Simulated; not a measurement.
The numbers below are computed, except where a source is named.
Species: Db9+. Configuration: [Rn] 5f10.

Code: a radial shooting solver on a logarithmic mesh with Libxc functionals. Model: scalar-relativistic Kohn-Sham, XLYP, spin-polarised, spherical densities, point nucleus; open shells are filled with parallel spins first (spin-orbit coupling, left out, can overturn this in heavy ions).

Energy parts (hartree):
part                        energy
total                  -39500.8868
kinetic                 50216.5412
electron-nucleus      -102926.3650
Hartree                 13810.4637
exchange-correlation     -601.5267

Orbitals (lengths in bohr, moments of r in powers of bohr):
| orbital | occ. | eigenvalue (hartree) | <r> |
|---|---|---|---|
| 1s down | 1 | -5973.562 | 0.01100 |
| 1s up | 1 | -5973.561 | 0.01100 |
| 2s up | 1 | -1183.472 | 0.04617 |
| 2s down | 1 | -1183.471 | 0.04617 |
| 2p up | 3 | -924.4104 | 0.04521 |
| 2p down | 3 | -924.4089 | 0.04521 |
| 3s up | 1 | -315.1458 | 0.1199 |
| 3s down | 1 | -315.1133 | 0.1199 |
| 3p up | 3 | -245.4028 | 0.1279 |
| 3p down | 3 | -245.3672 | 0.1279 |
| 3d up | 5 | -197.9741 | 0.1173 |
| 3d down | 5 | -197.9455 | 0.1173 |
| 4s up | 1 | -90.47765 | 0.2565 |
| 4s down | 1 | -90.45686 | 0.2566 |
| 4p up | 3 | -67.87789 | 0.2835 |
| 4p down | 3 | -67.86113 | 0.2835 |
| 4d up | 5 | -49.80302 | 0.2926 |
| 4d down | 5 | -49.78389 | 0.2926 |
| 4f up | 7 | -32.14484 | 0.2803 |
| 4f down | 7 | -32.11392 | 0.2803 |
| 5s up | 1 | -25.90997 | 0.5130 |
| 5s down | 1 | -25.81891 | 0.5124 |
| 5p up | 3 | -18.52221 | 0.5860 |
| 5p down | 3 | -18.40942 | 0.5854 |
| 5d up | 5 | -12.10153 | 0.6643 |
| 5d down | 5 | -11.97968 | 0.6641 |
| 6s up | 1 | -8.05658 | 1.043 |
| 6s down | 1 | -7.97101 | 1.048 |
| 5f up | 7 | -6.10055 | 0.8143 |
| 5f down | 3 | -5.98453 | 0.8180 |
| 6p up | 3 | -5.97600 | 1.245 |
| 6p down | 3 | -5.91759 | 1.252 |
| 6d up | 0 | -4.13995 | 1.545 |
| 6d down | 0 | -4.10636 | 1.556 |
| 7s up | 0 | -3.68475 | 2.013 |
| 7s down | 0 | -3.66562 | 2.022 |

The highest occupied level is 6p down at -161.03 eV. Summed over all electrons, <r^2> = 31.68 bohr^2, which gives a Langevin (diamagnetic) susceptibility term of -25.1 x 10^-6 cm^3/mol.

Cost: the calculation behind this needed 0.9 s on one thread (processor not recorded).
